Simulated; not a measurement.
Reactions of `[F][InH][SiH3]`.

Program: an electronic-structure code. Geometries: PBE0-D4/def2-TZVP. ΔE: electronic, gas phase. CBS: MP2 limit from def2 TZ/QZ plus the TZ coupled-cluster correction, frozen cores. This one scheme is used for every species. Functionals use def2-TZVPP. No spin–orbit coupling; open shells (•) take unrestricted orbitals. def2 core potentials past Kr. For Br, Ge, In outer-core shells are correlated without core-valence functions, which leaves a few kJ/mol of doubt a bond. Scalar relativity is left out up to krypton. Each species was taken in one conformer, which may not be the lowest.

```
                                                                               reaction  HF/CBS(def2) (eV)  B2PLYP (eV)  CCSD(T)/CBS(def2) (eV)
`[F][InH][SiH3]` + `[OH][GeH]([SH])[CH2]F` → `F[CH2][InH][SiH3]` + `[OH][GeH]([F])[SH]`               0.17         0.23                    0.27
                                    `[F][InH][SiH3]` + `CF` → `F[CH2][InH][SiH3]` + H–F               1.51         1.33                    1.23
                                         `[F][InH][SiH3]` + HCl → `[F][InH][Cl]` + SiH₄              -1.13        -0.88                   -0.85
                                              `[F][InH][SiH3]` → `[F][InH2]` + `[SiH2]`               2.56         2.77                    2.82
                        `[F][InH][SiH3]` + `C=NB(C)F` → `C=NB(C)[SiH3]` + `[F][InH][F]`               1.31         1.11                    1.06
      `[F][InH][SiH3]` + `[OH][Al]([OH])[Br]` → `[OH][Al]([Br])[O][SiH3]` + `[F][InH2]`              -1.06        -0.77                   -0.74
                                         `[F][InH][SiH3]` + H₂O → `[OH][InH][F]` + SiH₄              -0.02         0.02                    0.07
                         `[F][InH][SiH3]` + `OCB(F)S` → `O[CH2][In]([F])[SiH3]` + `FBS`               0.43         0.28                    0.30
                             `[F][InH][SiH3]` + `COBCl` → `COB([SiH3])Cl` + `[F][InH2]`               0.59         0.56                    0.53
                                             `[F][InH][SiH3]` → `[F][InH]`• + `[SiH3]`•               1.85         2.59                    2.84
```

Largest T1 diagnostic: 0.021, for `[F][InH]`•.

Wall-clock times of runs on species here (2 to 13 atoms): PBE0-D4/def2-TZVPP single point (25 runs), 0.15 to 4.6 s each on 2 to 4 threads; CCSD(T)/def2-TZVPP single point (25 runs), 0.25 s to 5.1 min each on 2 to 4 threads, plus one NVIDIA H100 GPU for one of the runs; PBE0-D4/def2-TZVP relaxation (25 runs), 0.65 s to 5.1 min each on 2 to 4 threads; PBE0-D4/def2-TZVP vibrational analysis (19 runs), 0.8 s to 3.1 min each on 2 to 4 threads. They ran on various AMD EPYC, Arm Neoverse and Intel Xeon processors (where recorded). Some hosts and some GPUs were shared with other jobs. The program was a development build.
